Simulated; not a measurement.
Reactions of F2H2NSTa, SMILES `[NH2][Ta]([F])([F])=[S]`.

Program: an electronic-structure code. Geometries: PBE0-D4/def2-TZVP. ΔE: electronic, gas phase. CCSD(T)/CBS adds triple-zeta CCSD(T) − MP2 to the extrapolated MP2 energy (def2 sets, frozen cores). This one scheme is used for every species. Elements past krypton have def2 core potentials. For Ta outer-core shells are correlated without core-valence functions, which leaves a few kJ/mol of doubt a bond. Each species was taken in one conformer, which may not be the lowest.

| reaction | CCSD(T)/CBS(def2) (kJ/mol) |
| --- | --- |
| `[NH2][Ta]([F])([F])=[S]` + CH₄ → `[CH3][Ta]([NH2])([F])=[S]` + H–F | 174 |
| `[NH2][Ta]([F])([F])=[S]` + CH₃OH → `C[O][Ta]([NH2])([F])=[S]` + H–F | 8 |
| `[NH2][Ta]([F])([F])=[S]` + NH₃ → `[NH2][Ta]([NH2])([F])=[S]` + H–F | ? |
| `[NH2][Ta]([F])([F])=[S]` + `F[SiH2]C(F)S` → `[F][Ta]([F])([F])=[S]` + `N[SiH2]C(F)S` | 19 |
| `[NH2][Ta]([F])([F])=[S]` + HCl → `[NH2][Ta]([F])(=[S])[Cl]` + H–F | ? |
| `[NH2][Ta]([F])([F])=[S]` + H–F → `[F][Ta]([F])([F])=[S]` + NH₃ | -56 |
| `[NH2][Ta]([F])([F])=[S]` + H₂O → `[NH2][Ta]([OH])([F])=[S]` + H–F | ? |
| `[NH2][Ta]([F])([F])=[S]` + H₂O → `[OH][Ta]([F])([F])=[S]` + NH₃ | -40 |
| `[NH2][Ta]([F])([F])=[S]` + CH₄ → `[CH3][Ta]([F])([F])=[S]` + NH₃ | 109 |

(1) Fill in the missing values. (An estimate is asked.)

Largest T1 diagnostic: 0.020, for `[F][Ta]([F])([F])=[S]`.

Results:

(1) The calculation gave: `[NH2][Ta]([F])([F])=[S]` + NH₃ → `[NH2][Ta]([NH2])([F])=[S]` + H–F: +72.6 kJ/mol; `[NH2][Ta]([F])([F])=[S]` + HCl → `[NH2][Ta]([F])(=[S])[Cl]` + H–F: +0.6 kJ/mol; `[NH2][Ta]([F])([F])=[S]` + H₂O → `[NH2][Ta]([OH])([F])=[S]` + H–F: +25.3 kJ/mol.

Wall times of runs on species here (2 to 11 atoms): PBE0-D4/def2-TZVP relaxation (17 runs), 0.65 to 34 s each on 2 to 4 threads, plus one NVIDIA H100 GPU for one of the runs; PBE0-D4/def2-TZVP vibrational analysis (16 runs), 0.8 s to 3 min each on 2 to 4 threads, plus one NVIDIA H100 GPU for one of the runs. They ran on various AMD EPYC, Arm Neoverse and Intel Xeon processors (where recorded). Some hosts and some GPUs were shared, and the program was a development build.
